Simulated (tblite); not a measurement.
Compound: C₆H₁₀FN (charge +1 and doublet state).
Cartesian coordinates in Å at the GFN2-xTB level; atoms count from 1:
```
atom  x, y, z in Å
C1    -1.791    1.606   -0.063
C2    -0.661    0.934   -0.154
C3     0.748    1.324   -0.533
C4     1.184   -0.127   -0.672
N5     2.266   -0.569    0.012
C6    -0.364   -0.524    0.044
C7    -1.128   -1.593   -0.655
F8    -0.081   -0.856    1.322
H9    -2.712    1.133    0.232
H10   -1.817    2.668   -0.241
H11    0.811    1.894   -1.460
H12    1.276    1.864    0.252
H13    1.108   -0.549   -1.674
H14    2.618   -1.506   -0.120
H15    2.556   -0.095    0.857
H16   -1.347   -1.315   -1.682
H17   -0.603   -2.547   -0.625
H18   -2.071   -1.735   -0.118
```

Structure optimised with GFN2-xTB, isolated species. This method treats the open shell by occupation alone, without spin polarisation.

Masses are those of the commonest isotopes; rigid-rotor values at the optimised geometry. The values belong to one conformer with, in the numbering `[CH2:1]=[C:2]1[CH2:3][C@@H:4]([NH2+:5])[C@@:6]1([CH3:7])[F:8]`, C3–C4–N5–H -175° and 24°, C1–C2–C3–C4 -167°, C2–C3–C4–N5 -126°, C3–C4–C6–C7 133°, C1–C2–C6–C4 168°.

Give the principal moments of inertia and the rotational constants in MHz.

Ia = 188.51, Ib = 255.03, Ic = 338.05 u·Å²; 505379 MHz·u·Å²/I gives A = 2681, B = 1982, C = 1495 MHz.

Classify the top.

An asymmetric top; Ray's κ = -0.179.

Is it planar, by Δ = Ic − Ia − Ib?

Not planar: Δ = Ic − Ia − Ib = -105.49 u·Å². For a rigid frame Δ = −2 Σ m c², so Σ m c² = 52.74 u·Å² lies off the ab plane: 10.88 from hydrogen and 41.86 from heavier atoms. The atom farthest from that plane is 1.95 Å away.

List the rotational levels J(Ka,Kc) to J = 2 (MHz).

Above 0(0,0):
J = 1: 1(0,1) 3477, 1(1,1) 4176, 1(1,0) 4663
J = 2: 2(0,2) 10250, 2(1,2) 10642, 2(1,1) 12103, 2(2,1) 14200, 2(2,0) 14380
Those of J = 1 are B + C, A + C and A + B.

Estimate the classical rotational partition function at 50 K, 298.15 K and 500 K.

Point group C1, symmetry number σ = 1; q = (√π/σ)·√((kT/h)³/(ABC)), k/h = 20836.6 MHz/K: 21100 at 50 K, 308000 at 298.15 K, 669000 at 500 K.

For this open shell read J as N, the rotation without spin; fine and hyperfine splittings come on top. Its GFN2-xTB frequencies are all real (lowest 55 cm⁻¹). These are rigid-rotor constants of the computed structure; measured ground-state constants (B0) also hold zero-point vibration.

Wall times with 18 atoms in the input: GFN2-xTB harmonic vibrations run, 0.55 s; GFN2-xTB geometry optimisation, 0.78 s. They ran on one thread of Arm Neoverse V1. The times give a sense of scale, and aren't a controlled comparison. The hosts were shared with other jobs, which can slow a run.
